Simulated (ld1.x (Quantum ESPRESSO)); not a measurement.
Po TM: all-electron and pseudo phase curves

```json
{"Element": "polonium", "Generator": "ld1.x (Quantum ESPRESSO) 7.5", "Type": "norm-conserving Troullier–Martins (Kleinman–Bylander form)", "Functional": "LDA (PZ)", "Relativity": "scalar-relativistic", "Frozen core": "[Xe] 4f14", "Valence charge": "16", "Reference configuration": "5d10 6s2 6p4", "Partial waves": "6s (bound): rc 1.50 bohr; 6p (bound): rc 1.95 bohr; 5d (bound): rc 1.20 bohr", "Local potential": "the d channel", "Core correction": "Bessel-smoothed model core inside 0.65 bohr"}
```

The phase is arctan(r·u′/u) with u = r·R(r), unwrapped; energies in Ry, scanned from -4 to 5 Ry. A pole is an energy at which the radial function vanishes at the test radius. The pseudo phase is shifted by a multiple of π to meet the all-electron one at the reference energy, and phase errors are pseudo minus all-electron; the curves can meet again beyond the range given. Levels narrower than the energy grid can be missing from the lists of poles.

For each channel, where are the poles, and over which energies does the pseudopotential scatter like the atom?

| channel | radius (bohr) | reference energy (Ry) | poles, all-electron | poles, pseudo | unbroken range about the reference energy with phases within 0.05 rad | phase error 1 Ry above the reference energy (rad) |
| --- | --- | --- | --- | --- | --- | --- |
| s | 2.15 | -1.26 | 1.47 | 1.49 | the whole range | +0.001 |
| p | 2.15 | -0.43 | 4.06 | -1.70, 4.14 | above -1.4 | +0.018 |
| d | 2.15 | -2.45 | -2.12 | -2.12 | the whole range | -0.000 |

Note: ghost states, extra bound levels that the all-electron valence spectrum of the same l lacks: s at -78.4 eV, p at -23.5 eV. A true bound ghost makes a file unfit for plane-wave use.

Phases in the p channel:

| E (Ry) | all-electron | pseudo |
| --- | --- | --- |
| -4.00 | 1.295 | 4.419 |
| -3.52 | 1.269 | 4.389 |
| -3.04 | 1.235 | 4.350 |
| -2.56 | 1.189 | 4.294 |
| -2.08 | 1.125 | 4.187 |
| -1.60 | 1.025 | 1.171 |
| -1.12 | 0.857 | 0.878 |
| -0.64 | 0.536 | 0.538 |
| -0.16 | -0.052 | -0.049 |
| 0.32 | -0.686 | -0.670 |
| 0.80 | -1.054 | -1.036 |
| 1.28 | -1.245 | -1.229 |
| 1.76 | -1.355 | -1.342 |
| 2.24 | -1.428 | -1.417 |
| 2.72 | -1.479 | -1.470 |
| 3.20 | -1.518 | -1.510 |
| 3.68 | -1.549 | -1.544 |
| 4.16 | -1.576 | -1.572 |
| 4.64 | -1.600 | -1.598 |

The phases are scanned on a grid, which can step over a narrow ghost, so a range of agreement may be shorter than given.

The run behind this took 2.4 s of wall time on one thread (processor not recorded).
